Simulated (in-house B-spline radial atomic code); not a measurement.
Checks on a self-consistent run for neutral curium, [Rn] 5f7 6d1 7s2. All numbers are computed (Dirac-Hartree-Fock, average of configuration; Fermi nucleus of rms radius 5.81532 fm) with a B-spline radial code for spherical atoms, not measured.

```tsv
orbital	q	ε (Eh)	<1/r>	<r²>	small-component weight
1s1/2	2	-4748.20783	132.363	0.000231813	0.14068
2s1/2	2	-908.80001	33.8032	0.0033878	0.033464
2p1/2	2	-876.72013	33.7457	0.00231589	0.033621
2p3/2	4	-702.36976	23.9326	0.00347295	0.027925
3s1/2	2	-235.93235	12.2487	0.0219177	0.011576
3p1/2	2	-221.32108	12.1486	0.0196331	0.011531
3p3/2	4	-180.31047	9.55756	0.0256679	0.0098713
3d3/2	4	-157.53630	9.44041	0.0192091	0.0097261
3d5/2	6	-149.48120	8.94023	0.0208038	0.0093183
4s1/2	2	-63.46556	5.24269	0.100678	0.0042468
4p1/2	2	-56.74471	5.13227	0.0999879	0.0041475
4p3/2	4	-45.69071	4.27046	0.12556	0.0035518
4d3/2	4	-35.03356	4.08757	0.123712	0.0033255
4d5/2	6	-33.01791	3.91237	0.13175	0.0031748
5s1/2	2	-15.04372	2.32829	0.426594	0.0013806
5p1/2	2	-12.26313	2.21786	0.459678	0.0012857
5p3/2	4	-9.53093	1.9013	0.574921	0.0010758
4f5/2	6	-18.96377	3.64871	0.122611	0.0028106
4f7/2	8	-18.42651	3.58312	0.126435	0.0027483
5d3/2	4	-5.34396	1.68007	0.713993	0.00087196
5d5/2	6	-4.92416	1.61199	0.763768	0.00082065
6s1/2	2	-2.47025	0.977591	2.0921	0.00033551
6p1/2	2	-1.56018	0.876134	2.57684	0.00027596
6p3/2	4	-1.07963	0.732409	3.50881	0.00020116
5f5/2	3	-0.53707	1.11652	1.70827	0.00042396
5f7/2	4	-0.48577	1.08625	1.81862	0.00040411
6d3/2	0.4	-0.18738	0.43178	11.0411	6.7671e-05
6d5/2	0.6	-0.17667	0.407333	12.212	5.9399e-05
7s1/2	2	-0.21670	0.306276	18.9679	3.2858e-05
```

Electron-electron repulsion V_ee = 11101.9418 hartree.

(1) What total energy follows from the eigenvalues?

(2) Does the Dirac virial theorem hold?

(3) What diamagnetic shielding (Lamb formula) and susceptibility (Langevin formula) do the radii give?

Results:

(1) The eigenvalues count the repulsion twice, so E = Σqε - V_ee = -20222.542 - 11101.942 = -31324.484 hartree; the run printed -31324.484.

(2) For a point nucleus E = -2c²Σq·w, with w the small-component weight. Here Σq·w = 0.83303 and c = 137.0360, so the ratio E/(-2c²Σq·w) is 1.001204; the finite nucleus accounts for the departure from 1.

(3) σ = (α²/3)Σq<1/r> = 850.647/(3·137.036²) = 15099 ppm, and χ = -0.79199×10⁻⁶·Σq<r²> = -80.24×10⁻⁶ cm³/mol with Σq<r²> = 101.31 bohr². Both are non-relativistic formulas without the paramagnetism of open shells; for so heavy an element the full relativistic shielding is larger by tens of per cent and can be twice as large.

Cost: a run of the calculation behind this needed 2.5 s on one thread (processor not recorded).
